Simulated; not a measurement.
The rutherfordium ion Rf8+, configuration [Rn] 5f10. Method: Dirac Kohn-Sham, LDA (Slater exchange, VWN5 correlation), spin-unpolarised, spherical densities, point nucleus; open shells are shared between the two j in proportion to 2j + 1; computed with a radial shooting solver on a logarithmic mesh with Libxc functionals.

Normalised radial functions P(r) = r R(r) (large component), r in bohr:

r,6s1/2
0.001351,0.1327
0.001816,0.1499
0.002422,0.1642
0.003256,0.1733
0.004378,0.1718
0.005886,0.1532
0.007914,0.1104
0.01056,0.0407
0.01419,-0.0577
0.01908,-0.1657
0.02565,-0.2432
0.03449,-0.2306
0.046,-0.0876
0.06185,0.1616
0.08315,0.3453
0.1118,0.2312
0.1491,-0.1782
0.2005,-0.4816
0.2695,-0.1661
0.3624,0.5137
0.4872,0.5900
0.6498,-0.2228
0.8736,-1.0648
1.175,-1.0975
1.579,-0.5823
2.123,-0.1630
2.832,-0.0226
3.807,-0.0011
5.119,0.0000

6s1/2: eigenvalue -192.57 eV, 5 radial nodes at r = 0.0120, 0.0514, 0.133, 0.290, 0.609 bohr, <r> = 1.08 bohr, 90 % of the charge inside 1.51 bohr.

Cost: the calculation behind this took 0.3 s of wall time on one thread (processor not recorded).
